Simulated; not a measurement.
The structure below was handed to an optimiser as a first guess. H2Sb (intended: SMILES [SbH2]), every atom displaced at random, sigma 0.20 A.

```xyz
3

Sb    -0.1127     0.9365    -0.0251
H     -1.2913    -0.4540    -0.2503
H      1.4040    -0.4825     0.2754
```
Charge 0, spin multiplicity 2.

Method: Hartree-Fock/def2-TZVP with def2 ECPs, unrestricted as run.

After 6 energy evaluations the energy has fallen by 83.1 kJ/mol and the intended bonds are there. Against the start: Newly counted as bonds: Sb1–H3 (2.10 → 1.70 Å). The end point (C2v): minimum.

Final geometry:
```xyz
3

Sb    -0.0152     0.7847    -0.0056
H     -1.1956    -0.4174    -0.2318
H      1.2108    -0.3673     0.2373
```

At the end point <S²> = 0.77. Spin–orbit coupling is left out, which matters for heavy atoms. Bonds are judged by distance (1.2 times the sum of covalent radii, 1.32 for bridging hydrogen, 1.5 where pieces are held stiffly; atoms across a flat four-ring of two O, N, S or halogen bridges, and doubly bridged s-block atoms, are not joined).
